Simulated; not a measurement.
The numbers below are computed, except where a source is named.
Species: Am XVI. Configuration: [Hg] (the NIST ground configuration). Code: a radial shooting solver on a logarithmic mesh with Libxc functionals. Model: scalar-relativistic Kohn-Sham, PBE, spin-unpolarised, spherical densities, point nucleus.

Unscreened Slater integrals over Kohn-Sham orbitals (cm^-1).

\begin{tabular}{lr}
integral & value \\ \hline
F0(6s,6s) & 166950 \\
F0(6s,5d) & 192020 \\
G2(6s,5d) & 33999 \\
F0(6s,5p) & 197160 \\
G1(6s,5p) & 20279 \\
F0(6s,5s) & 201310 \\
G0(6s,5s) & 12571 \\
F0(5d,5d) & 251990 \\
F2(5d,5d) & 134450 \\
F4(5d,5d) & 92383 \\
F0(5d,5p) & 266400 \\
F2(5d,5p) & 140720 \\
G1(5d,5p) & 176310 \\
G3(5d,5p) & 111910 \\
F0(5d,5s) & 277680 \\
G2(5d,5s) & 124700 \\
F0(5p,5p) & 284560 \\
F2(5p,5p) & 153820 \\
F0(5p,5s) & 299340 \\
G1(5p,5s) & 197790 \\
F0(5s,5s) & 317920 \\
\end{tabular}

Timing: the run behind this took 0.28 s of wall time on one thread (processor not recorded).
